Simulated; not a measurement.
# Molecular dynamics of Cl$_{2}$H$_{3}$NSi

Input:

```yaml
crystal:
  periodic: [false, false, false]
  atoms:
    - { symbol: Si, position_ang: [-0.050168, 0.051402, 0.004507] }
    - { symbol: H, position_ang: [0.192159, 0.110204, 1.442134] }
    - { symbol: Cl, position_ang: [1.851057, -0.075181, -0.954953] }
    - { symbol: "N", position_ang: [-1.047393, 1.396553, -0.466706] }
    - { symbol: H, position_ang: [-1.23443, 1.470021, -1.499684] }
    - { symbol: H, position_ang: [-0.667061, 2.328614, -0.156035] }
    - { symbol: Cl, position_ang: [-1.109964, -1.698813, -0.499363] }
basis:
  gaussian: { orbitals: STO-3G }
hamiltonian:
  xc: pbe
md:
  timestep: 2.5
  n_steps: 40
  ensemble: nvt_langevin
  temperature: 700.0
  initial_velocities: maxwell_boltzmann
  seed: 171878
  friction: 0.02
```

Command:

```bash
$ dft run input.yaml --threads 1 --pin off --max-ram 2048MiB --backend cpu --events-out ev --progress --plain --runs-dir out
```

It starts from a relaxed structure.

Output, in part (step lines, the closing report, with atoms numbered from 0):

```
md step     0: t =     0.00 fs  T =   600.0 K  F+E_penalty+E_count = -34063.59303797 eV  E_kin = 0.542892 eV  (20 SCF iters)
md step     1: t =     2.50 fs  T =   659.3 K  F+E_penalty+E_count = -34062.93732679 eV  E_kin = 0.596548 eV  (23 SCF iters)
md step     2: t =     5.00 fs  T =   886.2 K  F+E_penalty+E_count = -34061.95414409 eV  E_kin = 0.801827 eV  (31 SCF iters)
md step     3: t =     7.50 fs  T =   319.1 K  F+E_penalty+E_count = -34061.33497009 eV  E_kin = 0.288752 eV  (25 SCF iters)
md step     4: t =    10.00 fs  T =  1839.0 K  F+E_penalty+E_count = -34062.96171626 eV  E_kin = 1.663956 eV  (24 SCF iters)
md step     5: t =    12.50 fs  T = 18988.4 K  F+E_penalty+E_count = -34055.16698321 eV  E_kin = 17.181106 eV  (27 SCF iters)
md step     6: t =    15.00 fs  T = 94550.0 K  F+E_penalty+E_count = -34055.86194873 eV  E_kin = 85.550733 eV  (43 SCF iters)
md step     7: t =    17.50 fs  T = 84997.8 K  F+E_penalty+E_count = -34055.55328550 eV  E_kin = 76.907704 eV  (35 SCF iters)
md step     8: t =    20.00 fs  T = 77928.1 K  F+E_penalty+E_count = -34055.73876970 eV  E_kin = 70.510881 eV  (33 SCF iters)
md step     9: t =    22.50 fs  T = 69679.8 K  F+E_penalty+E_count = -34055.27177257 eV  E_kin = 63.047685 eV  (30 SCF iters)
md step    10: t =    25.00 fs  T = 62027.8 K  F+E_penalty+E_count = -34055.08288593 eV  E_kin = 56.124010 eV  (29 SCF iters)
md step    11: t =    27.50 fs  T = 56081.5 K  F+E_penalty+E_count = -34054.65534476 eV  E_kin = 50.743677 eV  (30 SCF iters)
md step    12: t =    30.00 fs  T = 50918.4 K  F+E_penalty+E_count = -34054.79274084 eV  E_kin = 46.071997 eV  (29 SCF iters)
md step    13: t =    32.50 fs  T = 45729.3 K  F+E_penalty+E_count = -34054.04880722 eV  E_kin = 41.376801 eV  (79 SCF iters)
md step    14: t =    35.00 fs  T = 42317.7 K  F+E_penalty+E_count = -34053.61882423 eV  E_kin = 38.289936 eV  (38 SCF iters)
md step    15: t =    37.50 fs  T = 37243.9 K  F+E_penalty+E_count = -34052.86617167 eV  E_kin = 33.699034 eV  (32 SCF iters)
md step    16: t =    40.00 fs  T = 34395.6 K  F+E_penalty+E_count = -34053.70724529 eV  E_kin = 31.121819 eV  (31 SCF iters)
md step    17: t =    42.50 fs  T = 30492.9 K  F+E_penalty+E_count = -34052.98837387 eV  E_kin = 27.590570 eV  (36 SCF iters)
md step    18: t =    45.00 fs  T = 28990.6 K  F+E_penalty+E_count = -34053.01758565 eV  E_kin = 26.231265 eV  (36 SCF iters)
md step    19: t =    47.50 fs  T = 25164.2 K  F+E_penalty+E_count = -34051.91317292 eV  E_kin = 22.769064 eV  (33 SCF iters)
md step    20: t =    50.00 fs  T = 24335.1 K  F+E_penalty+E_count = -34052.57978005 eV  E_kin = 22.018897 eV  (30 SCF iters)
md step    21: t =    52.50 fs  T = 23591.9 K  F+E_penalty+E_count = -34054.34752831 eV  E_kin = 21.346454 eV  (30 SCF iters)
md step    22: t =    55.00 fs  T = 27292.1 K  F+E_penalty+E_count = -34049.78224449 eV  E_kin = 24.694415 eV  (36 SCF iters)
md step    23: t =    57.50 fs  T = 54493.4 K  F+E_penalty+E_count = -34048.25313233 eV  E_kin = 49.306676 eV  (46 SCF iters)
md step    24: t =    60.00 fs  T = 47727.3 K  F+E_penalty+E_count = -34047.78534133 eV  E_kin = 43.184613 eV  (42 SCF iters)
md step    25: t =    62.50 fs  T = 42678.4 K  F+E_penalty+E_count = -34047.67479621 eV  E_kin = 38.616251 eV  (42 SCF iters)
md step    26: t =    65.00 fs  T = 37642.7 K  F+E_penalty+E_count = -34047.53370099 eV  E_kin = 34.059826 eV  (44 SCF iters)
md step    27: t =    67.50 fs  T = 34368.9 K  F+E_penalty+E_count = -34047.37808328 eV  E_kin = 31.097640 eV  (44 SCF iters)
md step    28: t =    70.00 fs  T = 30931.1 K  F+E_penalty+E_count = -34047.17697695 eV  E_kin = 27.987049 eV  (44 SCF iters)
md step    29: t =    72.50 fs  T = 28065.7 K  F+E_penalty+E_count = -34047.02964319 eV  E_kin = 25.394386 eV  (44 SCF iters)
md step    30: t =    75.00 fs  T = 24754.3 K  F+E_penalty+E_count = -34046.88979698 eV  E_kin = 22.398155 eV  (45 SCF iters)
md step    31: t =    77.50 fs  T = 23359.0 K  F+E_penalty+E_count = -34046.78810062 eV  E_kin = 21.135734 eV  (46 SCF iters)
md step    32: t =    80.00 fs  T = 21212.7 K  F+E_penalty+E_count = -34046.77919463 eV  E_kin = 19.193716 eV  (54 SCF iters)
md step    33: t =    82.50 fs  T = 19787.7 K  F+E_penalty+E_count = -34046.99490145 eV  E_kin = 17.904263 eV  (78 SCF iters)
md step    34: t =    85.00 fs  T = 18855.8 K  F+E_penalty+E_count = -34047.54089214 eV  E_kin = 17.061146 eV  (41 SCF iters)
md step    35: t =    87.50 fs  T = 18021.2 K  F+E_penalty+E_count = -34048.69693074 eV  E_kin = 16.305939 eV  (37 SCF iters)
md step    36: t =    90.00 fs  T = 16742.4 K  F+E_penalty+E_count = -34049.40974273 eV  E_kin = 15.148861 eV  (37 SCF iters)
md step    37: t =    92.50 fs  T = 15330.3 K  F+E_penalty+E_count = -34050.06529228 eV  E_kin = 13.871149 eV  (38 SCF iters)
md step    38: t =    95.00 fs  T = 13985.7 K  F+E_penalty+E_count = -34049.09900672 eV  E_kin = 12.654562 eV  (40 SCF iters)
md step    39: t =    97.50 fs  T = 12231.3 K  F+E_penalty+E_count = -34049.48587392 eV  E_kin = 11.067087 eV  (40 SCF iters)
md step    40: t =   100.00 fs  T = 10908.7 K  F+E_penalty+E_count = -34049.70081297 eV  E_kin = 9.870370 eV  (183 SCF iters)
Total energy: -34049.70084720 eV, -1251.3034264185 hartree
Atom 0 at    -0.284667    -0.400489    -0.258979 Å, force    -0.908462     0.594573     4.495017 eV/Å
Atom 1 at    -0.961259     0.815374     1.956513 Å, force    -0.099263     6.809690     4.172917 eV/Å
Atom 2 at     1.805901    -0.137086    -1.004676 Å, force    -1.224446    -0.249975     0.376970 eV/Å
Atom 3 at    -0.874656     0.116272     1.335501 Å, force     1.682311    -9.107653    -9.048933 eV/Å
Atom 4 at    -1.194303    -3.484314   -23.800536 Å, force     0.000000    -0.000001    -0.000002 eV/Å
Atom 5 at    34.297110    42.598838     6.503053 Å, force    -0.000007     0.000001     0.000001 eV/Å
Atom 6 at    -0.804516    -2.578919    -0.393696 Å, force     0.549867     1.953365     0.004030 eV/Å
Dipole moment:    -0.267567     0.547983     0.162077 e Å
```

All steps were run. The temperature shot up to 95000 K, far beyond the bath's, so the integration failed: the time step of 2.5 fs is too long for the fastest motions that this run met, and the later frames carry no physical meaning.

Parted: Si1–H2 1.46 → 2.62 Å, N4–H5 1.05 → 25.39 Å, N4–H6 1.05 → 55.39 Å. Joined: H2–N4 2.61 → 0.94 Å. It ends as Cl2HNSi + H + H. Pairs count as bonded within 1.25 times the sum of covalent radii (0.12 Å more for H–H).

Last frame:

```xyz
7
Properties=species:S:1:pos:R:3
Si -0.285 -0.401 -0.259
H -0.961 0.815 1.956
Cl 1.806 -0.137 -1.005
N -0.875 0.116 1.335
H -1.194 -3.484 -23.800
H 34.297 42.599 6.503
Cl -0.804 -2.579 -0.394
```

The run took 70 s on 1 thread of AMD EPYC 7R43 64-Core Processor (Zen 3) (shared host), peak memory 0.1 GiB.
